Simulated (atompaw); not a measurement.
# Cutoff test, terbium, PAW (atompaw)

* Element: terbium (Tb)
* Generator: atompaw 4.2.0.5
* Type: PAW
* Functional: PBE
* Relativity: scalar-relativistic
* Frozen core: [Kr] 4d10
* Valence charge: 19
* Reference configuration: 4f8 5s2 5p6 5d1 6s2 6p0
* Partial waves: 5s (bound): rc 2.00 bohr; 6s (bound): rc 2.70 bohr; 5p (bound): rc 2.20 bohr; 6p (bound, empty): rc 2.70 bohr; 5d (bound): rc 2.65 bohr; 5d channel at 4 Ry: rc 2.65 bohr; 4f (bound): rc 1.50 bohr; 4f channel at -0.2 Ry: rc 1.50 bohr
* Local potential: bessel scheme, radius 2.00 bohr
* Core correction: smooth core density matched at 1.65 bohr
* Augmentation charge: besselshape compensation charge, radius 2.60 bohr; PAW radius 2.70 bohr; waves and projectors: custom rrkj gramschmidtortho

The pseudo-atom Hamiltonian at the reference potential is diagonalised in spherical Bessel functions j_l(qr) that vanish at 20 bohr, with q² up to the cutoff. All-electron valence levels (Ry): 5s -3.7686, 6s -0.3083, 5p -2.0498, 6p -0.0979, 5d -0.1781, 4f -0.6593.

Task: How do the lowest levels (Ry) of each channel move with the cutoff, and are there ghosts?

Result:

| cutoff (Ry) | s #1 | s #2 | s #3 | p #1 | p #2 | d #1 | d #2 | f #1 | Σ f·Δε (mRy) |
| --- | --- | --- | --- | --- | --- | --- | --- | --- | --- |
| 8 | -3.7300 | -0.2714 | 0.0050 | -2.0096 | -0.0699 | -0.1422 | 0.0497 | 0.0963 | 6472.6 |
| 12 | -3.7656 | -0.3053 | -0.0002 | -2.0394 | -0.0817 | -0.1766 | 0.0479 | 0.0962 | 6120.5 |
| 18 | -3.7682 | -0.3080 | -0.0006 | -2.0494 | -0.0972 | -0.1780 | 0.0478 | 0.0962 | 6048.1 |
| 25 | -3.7685 | -0.3082 | -0.0007 | -2.0496 | -0.0977 | -0.1781 | 0.0478 | 0.0957 | 6041.6 |
| 35 | -3.7686 | -0.3083 | -0.0007 | -2.0498 | -0.0978 | -0.1781 | 0.0478 | -0.4629 | 1571.4 |
| 40 | -3.7686 | -0.3083 | -0.0007 | -2.0498 | -0.0978 | -0.1781 | 0.0478 | -0.5574 | 815.3 |
| 50 | -3.7686 | -0.3083 | -0.0007 | -2.0498 | -0.0979 | -0.1781 | 0.0478 | -0.6473 | 96.1 |
| 60 | -3.7686 | -0.3083 | -0.0007 | -2.0498 | -0.0979 | -0.1781 | 0.0478 | -0.6577 | 12.6 |
| 80 | -3.7686 | -0.3083 | -0.0007 | -2.0498 | -0.0979 | -0.1782 | 0.0478 | -0.6586 | 5.5 |
| 100 | -3.7686 | -0.3083 | -0.0007 | -2.0498 | -0.0979 | -0.1782 | 0.0478 | -0.6592 | 1.0 |
| 120 | -3.7686 | -0.3083 | -0.0007 | -2.0498 | -0.0979 | -0.1782 | 0.0478 | -0.6592 | 0.8 |
| 400 | -3.7686 | -0.3083 | -0.0007 | -2.0498 | -0.0979 | -0.1782 | 0.0478 | -0.6593 | 0.0 |

Result: no extra level below or beside the all-electron valence levels (s, p, d, f tested); 10 mRy is reached at 70 Ry and 1 mRy at 100 Ry.

Timing: the atompaw run behind this needed 22 s of wall time on one thread (processor not recorded).
